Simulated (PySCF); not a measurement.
# LrH₄⁻: fields on a plane

Method: PySCF, PBE0, basis Lr Stuttgart RSC 1997 with ECP60, H def2-TZVP (scalar-relativistic core potentials, no spin–orbit coupling, density fitting).

The singlet minimum has Lr–H 2.030 Å (×4); H–Lr–H 109.5° (×6).

The plane holds Lr1 at (0.00, 0.00), H2 at (2.03, 0.00), H3 at (-0.68, 1.91) Å. Columns run from x = -2.55 to 4.35 Å, rows from y = 4.35 (top) to -1.95 Å, in steps of 0.3 Å. Other isomers or separated fragments may lie lower. Core electrons replaced by a potential are absent, the electrostatic potential uses the reduced nuclear charge, and values within about 0.7 Å of such atoms have no physical meaning.

Question: Give the electrostatic potential (V) (cut at 20 V). Lower edges of the bins (V): '_' -5.63, '.' -5.48, ':' -5.24, '-' -4.86, '=' -4.26, '+' -3.30, '*' -1.79, '#' 0.61, '%' 4.42, '@' 10.45; top 20.0, each point printed twice.

Answer: 
```
++++====================++++++++++++++++++++++++
++==========================++++++++++++++++++++
========------------==========++++++++++++++++++
====------::::::::----============++++++++++++++
==----::....____..::----============++++++++++++
==--::..____..______::----==============++++++++
----..__..--++==::__..::--================++++++
--::..__--**%%%%++::::----==================++++
--::..__==%%@@@@**==--======--------==========++
----::..==##@@@@**++++++++==------------========
==------==++##########**++++--::::::::----======
========++**##%%@@@@%%##**++==::____..::----====
====++++**##@@@@@@@@@@@@##**====--..__..::--====
==++++**##%%@@@@@@@@@@@@%%****##**==____::--====
==++++**##@@@@@@@@@@@@@@@@##%%@@@@**::__::--====
==++++**##@@@@@@@@@@@@@@@@##%%@@@@**::__::--====
==++++**##%%@@@@@@@@@@@@%%****##**==____::--====
====++++**##@@@@@@@@@@@@##**====--..__..::--====
======++**####%%@@@@%%##**++==::..__..::----====
========++++**########****++==--::::::----======
==========++++**********++====----------========
==============++++++++++++======--============++
```

Question: Give the electron density (e/Å³) (cut at 5 e/Å³). Lower edges of the bins (e/Å³): '0' 0.000, '1' 0.030, '2' 0.076, '3' 0.151, '4' 0.268, '5' 0.455, '6' 0.750, '7' 1.218, '8' 1.960, '9' 3.136; top 5.00.

Answer: 
```
000000000000000000000000
000000000000000000000000
000000000000000000000000
000000000000000000000000
000000110000000000000000
000011221100000000000000
000123332110000000000000
000134554210000000000000
001235764311000000000000
001235665321000000000000
001134554321111100000000
000123455543212211000000
000123578875333332100000
000124799997444543210000
000125899998556764210000
000125899998556764210000
000024799997444543210000
000013578875333332100000
000011345543212211000000
000001122221111100000000
000000011100000000000000
000000000000000000000000
```

The lowest empty level of this anion is unbound, so it and the gap depend on the basis. The basis has no diffuse functions, which an anion would want. With an element this heavy the missing spin–orbit coupling can shift these numbers.

Time and hardware: the PySCF run behind this (5 atoms in its input) took 1.7 s (wall time) on 2 threads of Arm Neoverse V1. The host was shared, so the time is rough.
